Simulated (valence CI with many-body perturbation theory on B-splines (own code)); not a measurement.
Values are calculated unless marked as measured or tabulated.
# From CI to CI+MBPT in Th⁷⁷⁺

Method: relativistic CI+MBPT: three valence electrons over a frozen Dirac-Fock core [Ne], radial functions for each j: 11 s, 11 p, 9 d, 7 f, 5 g, 2 h, 1 i, with the one-electron correlation potential Σ1 (screened to all orders), the two-electron term Σ2, the three-electron term Σ3, Breit, model QED; selected single and double excitations, second order for the rest (own B-spline code, finite nucleus).

The last digits are not significant, and no measured levels were compared; by estimate large intervals hold to a few tenths of a per cent, small ones and those within an open d or f shell to about a per cent.

Each rung adds one term. CI alone is the Dirac-Coulomb CI over the frozen core; QED comes last and gives the full result, which names the levels. Energies are above (3s^2 3p1/2) J=1/2 on the same rung, in eV.

Levels are named by their leading jj configuration (3d3/2^4 stands for four electrons in 3d with j = 3/2), which in mixed levels can hold well under half, so a name can repeat and another be missing. Letters in brackets count levels of one name in rising energy.

```tsv
Level	CI alone	+ Σ1	+ Σ2	+ Σ3	+ Breit	Full
(3s 3p1/2^2) J=1/2	234.3	233.9	233.8	233.8	242.8	233.5
(3s^2 3p3/2) J=3/2	954.2	954.5	954.7	954.7	944.1	944.5
(3s 3p1/2 3p3/2) J=3/2 [a]	1147.2	1147.2	1147.6	1147.7	1145.6	1136.9
(3s 3p1/2 3p3/2) J=5/2	1173.1	1173.1	1173.3	1173.3	1169.8	1161.1
(3s 3p1/2 3p3/2) J=3/2 [b]	1195.6	1195.6	1195.7	1195.7	1190.6	1183.8
(3s 3p1/2 3p3/2) J=1/2	1211.2	1211.2	1210.8	1210.9	1208.9	1200.2
(3s^2 3d3/2) J=3/2	1263.2	1263.2	1262.6	1262.5	1253.3	1249.4
(3s 3p1/2 3d3/2) J=3/2 [a]	1416.9	1416.6	1416.7	1416.7	1415.3	1403.2
(3p1/2^2 3p3/2) J=3/2	1437.0	1436.7	1436.5	1436.5	1439.0	1423.7
(3s 3p1/2 3d3/2) J=5/2	1446.7	1446.3	1446.3	1446.3	1441.8	1430.7
(3s^2 3d5/2) J=5/2	1453.7	1454.0	1453.7	1453.7	1437.3	1435.9
(3s 3p1/2 3d3/2) J=1/2	1481.1	1480.8	1480.3	1480.2	1477.5	1466.5
(3s 3p1/2 3d3/2) J=3/2 [b]	1495.4	1495.1	1494.4	1494.3	1493.0	1480.5
(3s 3p1/2 3d5/2) J=5/2 [a]	1651.4	1651.4	1651.3	1651.2	1643.6	1633.1
(3s 3p1/2 3d5/2) J=7/2	1673.6	1673.5	1673.2	1673.2	1663.7	1653.1
(3s 3p1/2 3d5/2) J=5/2 [b]	1685.4	1685.3	1685.1	1685.0	1676.5	1666.0
(3s 3p1/2 3d5/2) J=3/2	1688.7	1688.6	1688.2	1688.1	1681.1	1670.3
(3p1/2^2 3d3/2) J=3/2	1703.4	1702.7	1702.2	1702.2	1708.1	1687.9
(3p1/2^2 3d5/2) J=5/2	1931.7	1931.3	1930.6	1930.5	1931.3	1911.6
```

Task: How does the ionisation energy move along the ladder, and which term matters most?

Result: CI alone 10993, + Σ1 10995, + Σ2 10995, + Σ3 10995, + Breit 10974, + QED 10972 eV. The largest step is Breit, -21 eV. NIST lists 10970 ± 120 eV (theoretical).

The run behind this took 83 s of wall time on one thread of Arm Neoverse V2. The host was shared with other jobs, which can slow a run.
